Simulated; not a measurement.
Reactions of CH5AlO2, SMILES `[CH3][Al]([OH])[OH]`.

Computed with an electronic-structure code on PBE0-D4/def2-TZVP structures; ΔE is electronic, products minus reactants. CBS: MP2 limit from def2 TZ/QZ plus the TZ coupled-cluster correction, frozen cores. This one scheme is used for every species, atoms too. DFT in def2-TZVPP. Open shells (•) are unrestricted, without spin–orbit coupling. Spin–orbit coupling would lower the free atoms: a little for Al, C, O. Elements past krypton have def2 core potentials. For Br, Se, Sn outer-core shells are correlated without core-valence functions, so the limit isn't a true one: a few kJ/mol of doubt a bond, and 10 to 20 or more in all where bonds break to atoms. Scalar relativity is left out up to krypton. One conformer a species, not always the lowest.

```json
{"reaction": "`[CH3][Al]([OH])[OH]` + HBr → `[CH3][Al]([OH])[Br]` + H₂O", "B2PLYP (kJ/mol)": "-29", "CCSD/CBS(def2) (kJ/mol)": "-36", "B97M-V (kJ/mol)": "-30", "CCSD(T)/CBS(def2) (kJ/mol)": "-36"}
{"reaction": "`[CH3][Al]([OH])[OH]` → Al• + C• + 5 H• + 2 O•", "B2PLYP (kJ/mol)": "3407", "CCSD/CBS(def2) (kJ/mol)": "3412", "B97M-V (kJ/mol)": "3438", "CCSD(T)/CBS(def2) (kJ/mol)": "3459"}
{"reaction": "`[CH3][Al]([OH])[OH]` + `O=C/C=C\\O` → `[CH3][Al-]1([OH])[O]C=CC=[O+]1` + H₂O", "B2PLYP (kJ/mol)": "-108", "CCSD/CBS(def2) (kJ/mol)": "-120", "B97M-V (kJ/mol)": "-119", "CCSD(T)/CBS(def2) (kJ/mol)": "-117"}
{"reaction": "`[CH3][Al]([OH])[OH]` + H₂S → `[OH][Al]([OH])[SH]` + CH₄", "B2PLYP (kJ/mol)": "-111", "CCSD/CBS(def2) (kJ/mol)": "-111", "B97M-V (kJ/mol)": "-114", "CCSD(T)/CBS(def2) (kJ/mol)": "-111"}
{"reaction": "`[CH3][Al]([OH])[OH]` + `[NH2][Sn][OH]` → `C[O][Sn][NH2]` + `[OH][AlH][OH]`", "B2PLYP (kJ/mol)": "99", "CCSD/CBS(def2) (kJ/mol)": "102", "B97M-V (kJ/mol)": "91", "CCSD(T)/CBS(def2) (kJ/mol)": "102"}
{"reaction": "`[CH3][Al]([OH])[OH]` + H–F → `[CH3][Al]([OH])[F]` + H₂O", "B2PLYP (kJ/mol)": "-55", "CCSD/CBS(def2) (kJ/mol)": "-55", "B97M-V (kJ/mol)": "-58", "CCSD(T)/CBS(def2) (kJ/mol)": "-54"}
{"reaction": "`[CH3][Al]([OH])[OH]` + H₂Se → `[OH][Al]([OH])[SeH]` + CH₄", "B2PLYP (kJ/mol)": "-115", "CCSD/CBS(def2) (kJ/mol)": "-118", "B97M-V (kJ/mol)": "-112", "CCSD(T)/CBS(def2) (kJ/mol)": "-118"}
{"reaction": "`[CH3][Al]([OH])[OH]` + silanol → `[CH3][Al]([OH])[O][SiH3]` + H₂O", "B2PLYP (kJ/mol)": "-25", "CCSD/CBS(def2) (kJ/mol)": "-30", "B97M-V (kJ/mol)": "-27", "CCSD(T)/CBS(def2) (kJ/mol)": "-29"}
{"reaction": "`[CH3][Al]([OH])[OH]` → `[CH2]` (triplet) + `[OH][AlH][OH]`", "B2PLYP (kJ/mol)": "473", "CCSD/CBS(def2) (kJ/mol)": "470", "B97M-V (kJ/mol)": "476", "CCSD(T)/CBS(def2) (kJ/mol)": "482"}
{"reaction": "`[CH3][Al]([OH])[OH]` → `[OH][Al][OH]`• + `[CH3]`•", "B2PLYP (kJ/mol)": "352", "CCSD/CBS(def2) (kJ/mol)": "362", "B97M-V (kJ/mol)": "367", "CCSD(T)/CBS(def2) (kJ/mol)": "369"}
```

Largest T1 diagnostic: 0.018, for `O=C/C=C\O`.

Wall-clock times of runs on species here (2 to 15 atoms): PBE0-D4/def2-TZVPP single point (21 runs), 0.15 to 13 s each on 2 to 4 threads, plus one NVIDIA H100 GPU for one of the runs; B97M-V/def2-TZVPP single point (21 runs), 0.45 to 15 s each on 2 to 4 threads, plus one NVIDIA H100 GPU for one of the runs; CCSD(T)/def2-TZVPP single point (21 runs), 0.25 s to 1.8 min each on 2 to 4 threads, plus one NVIDIA H100 GPU for 2 of the runs; PBE0-D4/def2-TZVP relaxation (21 runs), 0.6 to 54 s each on 2 to 4 threads, plus one NVIDIA H100 GPU for one of the runs; PBE0-D4/def2-TZVP vibrational analysis (20 runs), 0.8 s to 3.4 min each on 2 to 4 threads, plus one NVIDIA H100 GPU for one of the runs. They ran on various AMD EPYC, Arm Neoverse and Intel Xeon processors (where recorded). Some hosts and some GPUs were shared with other jobs. The program was a development build.
